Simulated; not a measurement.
**Telling isomers of ClH3SeSi2+ apart by their spectra**

These gas-phase data were calculated for one isomer of ClH3SeSi2+ at PBE0-D3(BJ)/pcseg-1 (harmonic, unscaled wavenumbers; equilibrium rotational constants with average atomic masses):

- rotational constants: 3.115, 1.275, 1.005 GHz
- all wavenumbers above 1500 cm⁻¹: 2398, 2344, 2295

Candidates:

(1) the doublet with the links of `[SiH3]/[Se+]=[Si]/Cl`
(2) the doublet with the links of `[SiH3]/[Se+]=[Si]\Cl`
(3) the doublet with the links of `Cl[Si]1[SiH2][SeH+]1`

**Question.** Assign the data to one candidate and say why.

**Answer.** Candidate (3). 2 modes lie between 2000 and 2380 cm⁻¹, one for each Si–H bond, while (1) has 3, (2) has 3.

The same quantities for all candidates:

```tsv
	rotational constants (GHz)	wavenumbers above 1500 cm⁻¹	E above the lowest, PBE0-D3(BJ)/pcseg-1 (kcal/mol)
(1)	6.048, 0.912, 0.8004	2346, 2332, 2295	0.0
(2)	2.941, 1.338, 0.9302	2336, 2335, 2295	1.5
(3)	3.115, 1.275, 1.005	2398, 2344, 2295	3.6
```

Open shells are spin-unrestricted. Programs: an electronic-structure code.

Time and hardware: 6 timed runs behind this (inputs of 7 atoms) took 22 s to 1.9 min of wall time each (median 79 s), on 2 threads of Intel Xeon 6975P-C (Granite Rapids). The hosts were shared with other jobs. The program was a development build.
